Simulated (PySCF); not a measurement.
Isomers of C7H9N, mass 107.073 u with the commonest isotopes. Computed with PBE0/pcSseg-1 in PySCF (dipole) on a GFN2-xTB geometry, gas phase. One conformer each, none proved a minimum here; rigid rotors.

Question: Order these by rotational constant A, smallest first.
A. `[CH2:1]=[C:2](/[CH:3]=[CH:4]\[C:5]#[N:6])[CH2:7][CH3:8]` with C1–C2–C3–C4 -176°, C1–C2–C7–C8 -98°
B. `Cc1ccccc1N`
C. `c1(cccc(C)n1)C` (2,6-lutidine)
D. `[CH2:1]=[N:2][C@@H:3]1[C@@H:4]2[CH:5]=[CH:6][CH2:7][C@H:8]12` with C1–N2–C3–C4 -145°
E. `CC1=CC(N)=CC=C1`
F. `[CH2:1]=[CH:2][C@H:3]([CH3:4])/[CH:5]=[CH:6]/[C:7]#[N:8]` with C1–C2–C3–C4 -122°, C2–C3–C5–C6 -116°
G. `[NH2:1][CH2:2][c:3]1[cH:4][cH:5][cH:6][cH:7][cH:8]1` with H–N1–C2–C3 59° and -59°, N1–C2–C3–C4 -88°

Answer: A (3142 MHz), B (3259 MHz), C (3562 MHz), E (3688 MHz), D (3886 MHz), F (4099 MHz), G (4618 MHz).

Question: Order these by rotational constant B, smallest first.
A. `[NH2:1][CH2:2][c:3]1[cH:4][cH:5][cH:6][cH:7][cH:8]1` with H–N1–C2–C3 59° and -59°, N1–C2–C3–C4 -88°
B. `Cc1ccccc1N`
C. `[CH2:1]=[C:2](/[CH:3]=[CH:4]\[C:5]#[N:6])[CH2:7][CH3:8]` with C1–C2–C3–C4 -176°, C1–C2–C7–C8 -98°
D. `[CH2:1]=[N:2][C@@H:3]1[C@@H:4]2[CH:5]=[CH:6][CH2:7][C@H:8]12` with C1–N2–C3–C4 -145°
E. `CC1=CC=CC(C)=N1` (2,6-lutidine)
F. `[CH2:1]=[CH:2][C@H:3]([CH3:4])/[CH:5]=[CH:6]/[C:7]#[N:8]` with C1–C2–C3–C4 -122°, C2–C3–C5–C6 -116°
G. `[CH3:1][CH2:2][c:3]1[cH:4][cH:5][cH:6][cH:7][n:8]1` with C1–C2–C3–C4 -85°
H. `Cc1cccc(N)c1`

Answer: F (956.0 MHz), A (1497 MHz), G (1552 MHz), C (1630 MHz), D (1776 MHz), H (1818 MHz), E (1931 MHz), B (2224 MHz).

Question: Order these by dipole moment, smallest first.
A. `[CH2:1]=[C:2](/[CH:3]=[CH:4]\[C:5]#[N:6])[CH2:7][CH3:8]` with C1–C2–C3–C4 -176°, C1–C2–C7–C8 -98°
B. 2,6-lutidine (`Cc1cccc(C)n1`)
C. `Cc1ccccc1N`
D. `[NH2:1][CH2:2][c:3]1[cH:4][cH:5][cH:6][cH:7][cH:8]1` with H–N1–C2–C3 59° and -59°, N1–C2–C3–C4 -88°
E. `[CH2:1]=[CH:2][C@H:3]([CH3:4])/[CH:5]=[CH:6]/[C:7]#[N:8]` with C1–C2–C3–C4 -122°, C2–C3–C5–C6 -116°

Answer: D (1.23 D), B (1.60 D), C (1.84 D), A (4.00 D), E (4.77 D).

```tsv
SMILES	point group	Ia (u·Å²)	Ib (u·Å²)	Ic (u·Å²)	κ	μa (D)	μb (D)	μc (D)
Cc1ccccc1N	–	155.07	227.19	378.74	-0.08	1.45	0.68	0.90
C=C(/C=C\C#N)CC	C1	160.84	309.98	428.77	-0.54	3.44	1.89	0.75
NCc1ccccc1	Cs	109.45	337.52	408.18	-0.85	1.14	0.00	0.46
CCc1ccccn1	C1	107.89	325.55	392.75	-0.84	0.62	1.73	0.22
C=C[C@H](C)/C=C/C#N	C1	123.30	528.65	610.09	-0.92	4.62	0.72	0.92
Cc1cccc(C)n1	C2v	141.89	261.69	397.32	-0.42	0.00	1.60	0.00
Cc1cccc(N)c1	–	137.05	277.96	411.54	-0.52	0.98	0.93	0.84
C=N[C@@H]1[C@@H]2C=CC[C@@H]21	–	130.05	284.62	291.12	-0.96	0.72	1.04	0.23
```

Cost: 8 timed runs behind this (PBE0/pcSseg-1 NMR shielding; inputs of 17 atoms) took 21 to 38 s of wall time each (median 26 s), on one thread of Arm Neoverse V1 (where recorded). Some hosts were shared with other jobs, which can slow a run.
